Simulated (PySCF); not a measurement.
PySCF input:

```python
from pyscf import gto, scf, dft

mol = gto.M(
    atom='''
    In    0.77967046    0.38191911    0.25390237
    I    -0.74758679    1.64310339   -1.66557149
    I     0.02675938   -1.99619842    1.43083156
    ''',
    basis='def2-tzvpd',
    ecp='def2-tzvp',
    charge=0,
    spin=1,
    verbose=4,
)

mf = dft.UKS(mol, xc='m062x').density_fit(auxbasis='def2-universal-jkfit')
mf.grids.level = 4
mf.conv_tol = 1e-9
mf.max_cycle = 100
mf.max_memory = 1500
mf.kernel()
if not mf.converged:
    mf = mf.newton()
    mf.kernel(mf.make_rdm1())
for _ in range(2):
    mo, _, stable, _ = mf.stability(return_status=True)
    if stable:
        break
    mf.kernel(mf.make_rdm1(mo, mf.mo_occ))
mf.analyze()
```

Question: Predict the final energy.

Answer: -785.43661 Eh (M06-2X/def2-TZVPD).

It need not be the lowest isomer of its formula.
